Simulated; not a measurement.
Reactions of B2ClH3Se (`ClBB[SeH]`).

Program: an electronic-structure code. Geometries: PBE0-D4/def2-TZVP. ΔE: electronic, gas phase. CBS: MP2 limit from def2 TZ/QZ plus the TZ coupled-cluster correction, frozen cores. This one scheme is used for every species. Functionals use def2-TZVPP. For Se outer-core shells are correlated without core-valence functions, which leaves a few kJ/mol of doubt a bond. Scalar relativity is left out up to krypton. Each species was taken in one conformer, which may not be the lowest.

```
                                                     reaction  B2PLYP (kJ/mol)  CCSD(T)/CBS(def2) (kJ/mol)
                           `ClBB[SeH]` + H–F → `FBBCl` + H₂Se              -41                         -27
    `ClBB[SeH]` + `FC1O[SiH2]1` → `[SeH]C1O[SiH2]1` + `FBBCl`              -62                         -62
`ClBB[SeH]` + `N[SiH2][SiH3]` → `N[SiH2][SiH2][SeH]` + `BBCl`               32                          29
                        `ClBB[SeH]` + PH₃ → `P[SeH]` + `BBCl`               79                          82
              `ClBB[SeH]` + silanol → `[SiH3]OBCl` + `B[SeH]`             -158                        -154
          `ClBB[SeH]` + difluoromethane → `FCBCl` + `FB[SeH]`             -186                        -183
                       `ClBB[SeH]` + HCl → `ClB[SeH]` + `BCl`              -94                         -89
            `ClBB[SeH]` + `C=C(C)F` → `FBBCl` + `C=C(C)[SeH]`              -56                         -57
                     `ClBB[SeH]` + CH₃SH → `CSBCl` + `B[SeH]`             -102                        -100
     `ClBB[SeH]` + `O[SiH]1CN1` → `O[Si]1([SeH])CN1` + `BBCl`               38                          37
```

Largest T1 diagnostic: 0.015, for `FC1O[SiH2]1`.

Wall-clock times of runs on species here (2 to 11 atoms): PBE0-D4/def2-TZVPP single point (26 runs), 0.15 to 7.5 s each; PBE0-D4/def2-TZVP vibrational analysis (21 runs), 1.2 s to 3.2 min each. They ran on 2 to 4 threads of various AMD EPYC, Arm Neoverse and Intel Xeon processors (where recorded). Some hosts were shared, so the times are rough. The program was a development build.
